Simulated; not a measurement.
Reaction (ligand exchange at the Al–Cl bond): `[Cl][Al]1[CH2]C[O]1` + NH₃ → `[NH2][Al]1[CH2]C[O]1` + HCl

Calculated with an electronic-structure code (gas phase, PBE0-D4/def2-TZVP geometries, no zero-point term in ΔE). CBS: MP2 limit from def2 TZ/QZ plus the TZ coupled-cluster correction, frozen cores. This one scheme is used for every species. Functionals use def2-TZVPP. B3LYP here is the variant with VWN-RPA as its local correlation; programs differ in this. One conformer a species, not always the lowest.

**Question.** Is it downhill or uphill in electronic energy at CCSD(T)/CBS, and by how much? (Best estimate.)

**Answer.** Computed: Uphill: ΔE = +77.5 kJ/mol.

**Question.** What do these levels give: PBE-D4, r2SCAN-D4, PBE0-D4, B2PLYP, r2SCAN, PBE0, B3LYP, SCS-MP2/def2-TZVPP, CCSD/def2-TZVPP, HF/def2-QZVPP, MP2/def2-QZVPP, CCSD/CBS(def2)? (Best estimate.)

**Answer.** The program gave: PBE-D4 78.8, r2SCAN-D4 80.6, PBE0-D4 80.0, B2PLYP 77.5, r2SCAN 80.8, PBE0 80.3, B3LYP 76.9, SCS-MP2/def2-TZVPP 76.7, CCSD/def2-TZVPP 75.8, HF/def2-QZVPP 81.6, MP2/def2-QZVPP 78.5, CCSD/CBS(def2) 77.0 kJ/mol.

Largest T1 diagnostic among the species: 0.012.

In def2-TZVPP, CCSD(T) changes the Hartree–Fock value by −6.5 kJ/mol (the triples alone add +0.5 kJ/mol) and MP2 changes it by −4.5 kJ/mol.

Wall times of runs on species here (2 to 11 atoms): PBE0-D4/def2-TZVPP single point (4 runs), 0.2 to 2.7 s each; CCSD(T)/def2-TZVPP single point (4 runs), 0.25 s to 2.1 min each. They ran on 2 to 4 threads of various AMD EPYC and Arm Neoverse processors (where recorded). Some hosts were shared, and the program was a development build.
